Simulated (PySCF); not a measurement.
# Radial density of Cm⁸⁰⁺ (curium, charge +80)

UHF, [Ne] 3s2 3p4, high-spin 3P determinant. Calculation: PySCF 2.14, in an uncontracted even-tempered set (16 s from 28 bohr⁻², ratio 2.5; 10 p from 37 bohr⁻², ratio 2.5; 4 d from 140 bohr⁻², ratio 2.7; 4 f from 220 bohr⁻², ratio 2.7); the non-relativistic Hamiltonian (point nucleus).

| r (bohr) | 4πr²ρ (e/bohr) | 4πr²(ρα − ρβ) |
| --- | --- | --- |
| 0.000251 | 0.4816 | 0.0000 |
| 0.000422 | 1.318 | 0.0000 |
| 0.000710 | 3.530 | 0.0001 |
| 0.00119 | 9.100 | 0.0005 |
| 0.00201 | 22.02 | 0.0028 |
| 0.00338 | 47.93 | 0.0181 |
| 0.00568 | 87.45 | 0.1119 |
| 0.00956 | 120.5 | 0.6051 |
| 0.0161 | 116.7 | 2.4918 |
| 0.0270 | 119.0 | 6.1078 |
| 0.0455 | 153.6 | 4.3687 |
| 0.0765 | 77.04 | 1.2323 |
| 0.129 | 57.44 | 17.6435 |
| 0.216 | 15.93 | 4.8859 |
| 0.364 | 0.1720 | 0.0422 |

A non-relativistic calculation at this Z misses sizeable relativistic shifts. Spin-orbit coupling is strong in this species (close to jj coupling), so the high-spin LS determinant is a model state, not a physical level.
